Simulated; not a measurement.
Results of a calculation; reference values are marked as such.
Problem. Pu, configuration [Rn] 5f6 7s2. Level of theory: Dirac Kohn-Sham, PBE, spin-unpolarised, spherical densities, finite nucleus; open shells fill j = l - 1/2 first; Fermi nuclear charge, rms radius 5.8948 fm (a radial shooting solver on a logarithmic mesh with Libxc functionals). Some entries of the table are withheld. Estimate them.

orbital,occ.,eigenvalue (hartree),<r^2> (bohr^2)
1s1/2,2,-4478.569,0.0002466
2s1/2,2,-843.2804,0.003618
2p1/2,2,-814.7371,0.002477
2p3/2,4,-658.1550,0.003639
3s1/2,2,-214.2783,0.02341
3p1/2,2,-201.0585,0.02096
3p3/2,4,-164.7779,0.02705
3d3/2,4,(1),0.02024
3d5/2,6,(2),0.02186
4s1/2,2,-55.20572,0.1081
4p1/2,2,-49.16395,(3)
4p3/2,4,-39.60283,(4)
4d3/2,4,-29.93154,0.1330
4d5/2,6,-28.18439,0.1415
4f5/2,6,-15.46132,0.1335
4f7/2,8,-14.99754,0.1376
5s1/2,2,-12.28496,0.4587
5p1/2,2,-9.89419,0.4957
5p3/2,4,-7.57556,0.6212
5d3/2,4,-4.05960,(5)
5d5/2,6,-3.71509,(6)
6s1/2,2,-1.77566,2.265
6p1/2,2,-1.08909,2.877
6p3/2,4,-0.72938,3.918
7s1/2,2,-0.14079,19.54
5f5/2,6,(7),2.687
5f7/2,0,(8),3.124

Solution. 
(1) 3d3/2 eigenvalue (hartree): -143.6295
(2) 3d5/2 eigenvalue (hartree): -136.3545
(3) 4p1/2 <r^2> (bohr^2): 0.1074
(4) 4p3/2 <r^2> (bohr^2): 0.1344
(5) 5d3/2 <r^2> (bohr^2): 0.7804
(6) 5d5/2 <r^2> (bohr^2): 0.8346
(7) 5f5/2 eigenvalue (hartree): -0.07672
(8) 5f7/2 eigenvalue (hartree): -0.04033

Cost: the run behind this took 0.28 s of wall time on one thread (processor not recorded).
